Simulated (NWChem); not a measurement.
Isomers of C4H6O, each optimised at B3LYP/6-31G* with NWChem, gas phase unless a solvent is named. Flexible species stand in one conformer each, which need not be the lowest. Pople sets run with spherical d functions. Relative energies count from the lowest isomer at each level and are electronic, without zero-point energy, on those geometries.

A: CC1=COC1
B: C=C=COC
C: C1(=O)CCC1
D: C(=C)CC=O

```tsv
quantity	A	B	C	D
relative energy, B3LYP/6-31G* (kcal/mol)	26.7	(withheld)	0.0	5.7
relative energy, M06-2X/def2-SVP (kcal/mol)	25.5	(withheld)	0.0	6.2
relative energy, TPSSh/def2-SVP (kcal/mol)	24.6	(withheld)	0.0	7.6
```

Question: Complete the blanks.

Answer: 
- relative energy, B3LYP/6-31G* (kcal/mol), B: 33.4
- relative energy, M06-2X/def2-SVP (kcal/mol), B: 33.3
- relative energy, TPSSh/def2-SVP (kcal/mol), B: 34.8
